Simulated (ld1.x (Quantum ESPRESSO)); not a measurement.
**plutonium: RRKJ pseudisation with PBE, scalar-relativistic reference atom.**

The input file (ld1.x (Quantum ESPRESSO) 7.5):

```
&input
   title='Pu', zed=94., rel=1, dft='PBE', iswitch=3,
   config='[Rn] 5f6 6d0 7s2 7p0',
   nld=4, rlderiv=4.25, eminld=-6.0, emaxld=5.0, deld=0.02
 /
 &inputp
   pseudotype=2, tm=.false., rho0=0.01, lloc=0,
   nlcc=.false.,
   file_pseudopw='Pu.UPF', file_wfcaegen='ae.wfc', file_wfcncgen='nc.wfc', file_beta='beta', file_chi='chi'
 /
4
6P  2  1   6.00   0.00  2.15  2.15  0.0
6D  3  2   0.00   0.00  3.90  3.90  0.0
5F  4  3   6.00   0.00  1.70  1.70  0.0
6S  1  0   2.00   0.00  1.85  1.85  0.0
 &test
   configts(1)='5f6 6s2 6p6 6d0 7s2 7p0'
 /
```

Command:

```bash
ld1.x < Pu.in > Pu.out
```

Output (shortened: banner, matrices, multipoles, cross overlaps and the repeated all-electron block are left out):

```
Program LD1 v.7.5
     --------------------------- All-electron run ----------------------------

     Pu
     scalar relativistic calculation

     atomic number is 94.00
     dft =PBE   lsd =0 sic =0 latt =0  beta=0.20 tr2=1.0E-14
     Exchange-correlation= PBE
                           (   1   4   3   4   0   0   0)
     mesh =1293 r(mesh) = 100.15362 a.u. xmin = -7.00 dx = 0.01250
     1 Ry =  13.60569312 eV, c = 137.03599908

     n l     nl                  e(Ry)          e(Ha)          e(eV)
     1 0     1S 1( 2.00)     -8996.9984     -4498.4992   -122410.3989
     2 0     2S 1( 2.00)     -1695.9964      -847.9982    -23075.2065
     2 1     2P 1( 6.00)     -1396.7793      -698.3897    -19004.1511
     3 0     3S 1( 2.00)      -431.0863      -215.5431     -5865.2277
     3 1     3P 1( 6.00)      -348.5246      -174.2623     -4741.9192
     4 0     4S 1( 2.00)      -111.1448       -55.5724     -1512.2015
     4 1     4P 1( 6.00)       -84.2205       -42.1102     -1145.8777
     3 2     3D 1(10.00)      -279.6137      -139.8068     -3804.3378
     5 0     5S 1( 2.00)       -24.7951       -12.3975      -337.3545
     5 1     5P 1( 6.00)       -16.3902        -8.1951      -222.9998
     4 2     4D 1(10.00)       -58.0510       -29.0255      -789.8245
     6 0     6S 1( 2.00)        -3.6025        -1.8012       -49.0144
     5 2     5D 1(10.00)        -7.7888        -3.8944      -105.9727
     4 3     4F 1(14.00)       -30.6103       -15.3051      -416.4737
     6 1     6P 1( 6.00)        -1.6450        -0.8225       -22.3807
     5 3     5F 1( 6.00)        -0.1449        -0.0725        -1.9720
     6 2     6D 1( 0.00)        -0.0967        -0.0484        -1.3159
     7 0     7S 1( 2.00)        -0.2831        -0.1416        -3.8518
     7 1     7P 1( 0.00)        -0.0707        -0.0354        -0.9623

     final scf error:  8.1E-15 reached in  44 iterations

     Etot =  -59142.105551 Ry,  -29571.052776 Ha, -804669.338780 eV

     Ekin =   70328.568808 Ry,   35164.284404 Ha,  956868.924982 eV
     Encl = -150437.547278 Ry,  -75218.773639 Ha,-2046807.102445 eV
     Eh   =   21948.611800 Ry,   10974.305900 Ha,  298626.076629 eV
     Exc  =    -981.738881 Ry,    -490.869441 Ha,  -13357.237946 eV

     normalization and overlap integrals

     s(1S/1S) =  1.000000  <r> =   0.0132  <r2> =    0.0002  r(max) =   0.0078
     s(2S/2S) =  1.000000  <r> =   0.0554  <r2> =    0.0037  r(max) =   0.0465
     s(2P/2P) =  1.000000  <r> =   0.0520  <r2> =    0.0033  r(max) =   0.0400
     s(3S/3S) =  1.000000  <r> =   0.1430  <r2> =    0.0235  r(max) =   0.1329
     s(3P/3P) =  1.000000  <r> =   0.1479  <r2> =    0.0254  r(max) =   0.1362
     s(4S/4S) =  1.000000  <r> =   0.3091  <r2> =    0.1078  r(max) =   0.2957
     s(4P/4P) =  1.000000  <r> =   0.3340  <r2> =    0.1266  r(max) =   0.3148
     s(3D/3D) =  1.000000  <r> =   0.1347  <r2> =    0.0212  r(max) =   0.1115
     s(5S/5S) =  1.000000  <r> =   0.6390  <r2> =    0.4562  r(max) =   0.6106
     s(5P/5P) =  1.000000  <r> =   0.7210  <r2> =    0.5832  r(max) =   0.6748
     s(4D/4D) =  1.000000  <r> =   0.3462  <r2> =    0.1378  r(max) =   0.3188
     s(6S/6S) =  1.000000  <r> =   1.4161  <r2> =    2.2420  r(max) =   1.2927
     s(5D/5D) =  1.000000  <r> =   0.8433  <r2> =    0.8077  r(max) =   0.7647
     s(4F/4F) =  1.000000  <r> =   0.3404  <r2> =    0.1354  r(max) =   0.2744
     s(6P/6P) =  1.000000  <r> =   1.7778  <r2> =    3.5692  r(max) =   1.5593
     s(5F/5F) =  1.000000  <r> =   1.4415  <r2> =    2.7274  r(max) =   0.9942
     s(6D/6D) =  1.000000  <r> =   3.6985  <r2> =   17.0646  r(max) =   2.4762
     s(7S/7S) =  1.000000  <r> =   4.1282  <r2> =   19.3627  r(max) =   3.4702
     s(7P/7P) =  1.000000  <r> =   6.4199  <r2> =   47.5870  r(max) =   5.1769

     ------------------------ End of All-electron run ------------------------

     --------------------- Generating NC pseudopotential ---------------------

      Generating local pot.: lloc=0, matching radius rcloc =   1.8500

      Wfc   6P  rcut= 2.131  Estimated cut-off energy=       39.65 Ry
      This function has    0 nodes for 0 < r <    2.131

      Wfc   6D  rcut= 3.883  Estimated cut-off energy=       15.45 Ry
      This function has    0 nodes for 0 < r <    3.883

      Wfc   5F  rcut= 1.702  Estimated cut-off energy=      102.35 Ry
      This function has    0 nodes for 0 < r <    1.702

     ------------------- End of pseudopotential generation -------------------

     Computing logarithmic derivative in   4.26514
     Message from routine compute phi:
     negative determinant

      ld=  -0.091490 f2ae -0.141517 faenor  0.456101
     Computing logarithmic derivative in   4.26514
     Computing the partial wave expansion
       no projector for channel:   0
     R is outside the sphere for l=    1 j= 0.00
     R is outside the sphere for l=    2 j= 0.00
     R is outside the sphere for l=    3 j= 0.00

     ---------------------- Testing the pseudopotential ----------------------

     Pu
     scalar relativistic calculation

     atomic number is 94.00   valence charge is 16.00
     dft =PBE   lsd =0 sic =0 latt =0  beta=0.20 tr2=1.0E-14
     mesh =1293 r(mesh) = 100.15362 xmin = -7.00 dx = 0.01250

     n l     nl             e AE (Ry)        e PS (Ry)    De AE-PS (Ry)
     4 3     5F   1( 6.00)       -0.14494       -0.14493       -0.00000
     1 0     6S   1( 2.00)       -3.60249       -3.60250        0.00001
     2 1     6P   1( 6.00)       -1.64495       -1.64495        0.00000
     3 2     6D   1( 0.00)       -0.09671       -0.09671        0.00000
     2 0     7S   1( 2.00)       -0.28310       -0.30128        0.01817  !
     3 1     7P   1( 0.00)       -0.07073       -0.07153        0.00080

     eps = 8.0E-15  iter = 19

     Etot =  -59142.105551 Ry,  -29571.052776 Ha, -804669.338780 eV
     Etotps =  -141.646340 Ry,     -70.823170 Ha,   -1927.196634 eV

     Ekin =      81.128547 Ry,      40.564273 Ha,    1103.810113 eV
     Encl =    -298.028447 Ry,    -149.014224 Ha,   -4054.883594 eV
     Ehrt =     127.917385 Ry,      63.958692 Ha,    1740.404679 eV
     Ecxc =     -16.066993 Ry,      -8.033497 Ha,    -218.602577 eV
     Epseu=     -36.596831 Ry,     -18.298416 Ha,    -497.925255 eV

     ---------------------- End of pseudopotential test ----------------------
```

Generation and configuration tests took about 2.5 s on one core of a shared server CPU.

Transferability test of the new file with ld1.x, input:

```
&input
   title='Pu', zed=94., rel=1, dft='PBE', iswitch=2,
   config='[Rn] 5f6 6d0 7s2 7p0'
 /
 &test
   file_pseudo='Pu.UPF', nconf=8,
   configts(1)='5f6 6s2 6p6 6d0 7s2 7p0',
   configts(2)='5f6 6s2 6p6 6d0 7s1 7p0',
   configts(3)='5f6 6s2 6p6 6d0 7s0 7p0',
   configts(4)='5f5 6s2 6p6 6d0 7s0 7p0',
   configts(5)='5f5 6s2 6p6 6d1 7s2 7p0',
   configts(6)='5f6 6s2 6p5 6d0 7s2 7p0',
   configts(7)='5f6 6s2 6p6 6d0 7s1 7p1',
   configts(8)='5f5 6s2 6p6 6d1 7s1 7p0'
 /
```

```bash
ld1.x < Pu.test.in > Pu.test.out
```

Pseudopotential blocks of its output, shortened (energy terms left out):

```
     ---------------------- Testing the pseudopotential ----------------------

     n l     nl             e AE (Ry)        e PS (Ry)    De AE-PS (Ry)
     4 3     5F   1( 6.00)       -0.14494       -0.14494       -0.00000
     1 0     6S   1( 2.00)       -3.60249       -3.60250        0.00001
     2 1     6P   1( 6.00)       -1.64495       -1.64495        0.00000
     3 2     6D   1( 0.00)       -0.09671       -0.09671        0.00000
     2 0     7S   1( 2.00)       -0.28310       -0.30128        0.01817  !
     3 1     7P   1( 0.00)       -0.07073       -0.07153        0.00080

     eps = 9.8E-15  iter = 20

     Etot =  -59142.105551 Ry,  -29571.052776 Ha, -804669.338779 eV
     Etotps =  -141.646342 Ry,     -70.823171 Ha,   -1927.196667 eV

     ---------------------- End of pseudopotential test ----------------------

          ---------------------- Testing the pseudopotential ----------------------

     n l     nl             e AE (Ry)        e PS (Ry)    De AE-PS (Ry)
     4 3     5F   1( 6.00)       -0.59616       -0.61071        0.01455  !
     1 0     6S   1( 2.00)       -4.05861       -4.07291        0.01430  !
     2 1     6P   1( 6.00)       -2.10159       -2.11487        0.01328  !
     3 2     6D   1( 0.00)       -0.50007       -0.50882        0.00875  !
     2 0     7S   1( 1.00)       -0.65609       -0.68752        0.03144  !
     3 1     7P   1( 0.00)       -0.37251       -0.37919        0.00668  !

     eps = 8.1E-15  iter = 26

     Etot =  -59141.640527 Ry,  -29570.820263 Ha, -804663.011794 eV
     Etotps =  -141.156365 Ry,     -70.578182 Ha,   -1920.530180 eV
     dEtot_ae =       0.465025 Ry
     dEtot_ps =       0.489978 Ry,   Delta E=      -0.024953 Ry

     ---------------------- End of pseudopotential test ----------------------

          ---------------------- Testing the pseudopotential ----------------------

     n l     nl             e AE (Ry)        e PS (Ry)    De AE-PS (Ry)
     4 3     5F   1( 6.00)       -1.11818       -1.15195        0.03377  !
     1 0     6S   1( 2.00)       -4.58732       -4.62021        0.03290  !
     2 1     6P   1( 6.00)       -2.62665       -2.65603        0.02939  !
     3 2     6D   1( 0.00)       -0.96608       -0.98527        0.01918  !
     2 0     7S   1( 0.00)       -1.07276       -1.12133        0.04857  !
     3 1     7P   1( 0.00)       -0.71379       -0.72943        0.01563  !

     eps = 6.5E-15  iter = 15

     Etot =  -59140.779090 Ry,  -29570.389545 Ha, -804651.291353 eV
     Etotps =  -140.254765 Ry,     -70.127382 Ha,   -1908.263288 eV
     dEtot_ae =       1.326461 Ry
     dEtot_ps =       1.391578 Ry,   Delta E=      -0.065116 Ry

     ---------------------- End of pseudopotential test ----------------------

          ---------------------- Testing the pseudopotential ----------------------

     n l     nl             e AE (Ry)        e PS (Ry)    De AE-PS (Ry)
     4 3     5F   1( 5.00)       -2.08319       -2.11893        0.03575  !
     1 0     6S   1( 2.00)       -5.54010       -5.58092        0.04082  !
     2 1     6P   1( 6.00)       -3.50697       -3.54012        0.03315  !
     3 2     6D   1( 0.00)       -1.67300       -1.68717        0.01416  !
     2 0     7S   1( 0.00)       -1.66001       -1.73564        0.07563  !
     3 1     7P   1( 0.00)       -1.19864       -1.22249        0.02386  !

     eps = 8.3E-15  iter = 25

     Etot =  -59139.186885 Ry,  -29569.593443 Ha, -804629.628303 eV
     Etotps =  -138.630202 Ry,     -69.315101 Ha,   -1886.159985 eV
     dEtot_ae =       2.918666 Ry
     dEtot_ps =       3.016141 Ry,   Delta E=      -0.097474 Ry

     ---------------------- End of pseudopotential test ----------------------

          ---------------------- Testing the pseudopotential ----------------------

     n l     nl             e AE (Ry)        e PS (Ry)    De AE-PS (Ry)
     4 3     5F   1( 5.00)       -0.37873       -0.37591       -0.00282
     1 0     6S   1( 2.00)       -3.82231       -3.82603        0.00373
     2 1     6P   1( 6.00)       -1.81435       -1.81366       -0.00069
     3 2     6D   1( 1.00)       -0.16067       -0.15696       -0.00372
     2 0     7S   1( 2.00)       -0.32159       -0.34642        0.02483  !
     3 1     7P   1( 0.00)       -0.08283       -0.08418        0.00135

     eps = 4.6E-15  iter = 20

     Etot =  -59141.971312 Ry,  -29570.985656 Ha, -804667.512355 eV
     Etotps =  -141.514990 Ry,     -70.757495 Ha,   -1925.409533 eV
     dEtot_ae =       0.134240 Ry
     dEtot_ps =       0.131352 Ry,   Delta E=       0.002888 Ry

     ---------------------- End of pseudopotential test ----------------------

          ---------------------- Testing the pseudopotential ----------------------

     n l     nl             e AE (Ry)        e PS (Ry)    De AE-PS (Ry)
     4 3     5F   1( 6.00)       -0.85513       -0.85118       -0.00395
     1 0     6S   1( 2.00)       -4.32525       -4.31954       -0.00570  !
     2 1     6P   1( 5.00)       -2.33324       -2.33163       -0.00161
     3 2     6D   1( 0.00)       -0.63794       -0.63594       -0.00199
     2 0     7S   1( 2.00)       -0.75151       -0.78233        0.03082  !
     3 1     7P   1( 0.00)       -0.42688       -0.43015        0.00327

     eps = 1.4E-15  iter = 20

     Etot =  -59140.129965 Ry,  -29570.064982 Ha, -804642.459557 eV
     Etotps =  -139.667760 Ry,     -69.833880 Ha,   -1900.276677 eV
     dEtot_ae =       1.975586 Ry
     dEtot_ps =       1.978583 Ry,   Delta E=      -0.002996 Ry

     ---------------------- End of pseudopotential test ----------------------

          ---------------------- Testing the pseudopotential ----------------------

     n l     nl             e AE (Ry)        e PS (Ry)    De AE-PS (Ry)
     4 3     5F   1( 6.00)       -0.25574       -0.26642        0.01068  !
     1 0     6S   1( 2.00)       -3.71717       -3.72763        0.01046  !
     2 1     6P   1( 6.00)       -1.75943       -1.76861        0.00918  !
     3 2     6D   1( 0.00)       -0.17975       -0.18513        0.00538  !
     2 0     7S   1( 1.00)       -0.35228       -0.37741        0.02513  !
     3 1     7P   1( 1.00)       -0.12280       -0.12706        0.00427

     eps = 7.2E-15  iter = 17

     Etot =  -59141.884767 Ry,  -29570.942383 Ha, -804666.334855 eV
     Etotps =  -141.406255 Ry,     -70.703128 Ha,   -1923.930112 eV
     dEtot_ae =       0.220784 Ry
     dEtot_ps =       0.240087 Ry,   Delta E=      -0.019303 Ry

     ---------------------- End of pseudopotential test ----------------------

          ---------------------- Testing the pseudopotential ----------------------

     n l     nl             e AE (Ry)        e PS (Ry)    De AE-PS (Ry)
     4 3     5F   1( 5.00)       -0.83759       -0.85346        0.01587  !
     1 0     6S   1( 2.00)       -4.28323       -4.30525        0.02202  !
     2 1     6P   1( 6.00)       -2.27484       -2.29014        0.01529  !
     3 2     6D   1( 1.00)       -0.57997       -0.58571        0.00574  !
     2 0     7S   1( 1.00)       -0.70517       -0.74540        0.04024  !
     3 1     7P   1( 0.00)       -0.39785       -0.40558        0.00774  !

     eps = 8.9E-15  iter = 24

     Etot =  -59141.462355 Ry,  -29570.731178 Ha, -804660.587653 eV
     Etotps =  -140.973674 Ry,     -70.486837 Ha,   -1918.044540 eV
     dEtot_ae =       0.643196 Ry
     dEtot_ps =       0.672669 Ry,   Delta E=      -0.029473 Ry

     ---------------------- End of pseudopotential test ----------------------
```
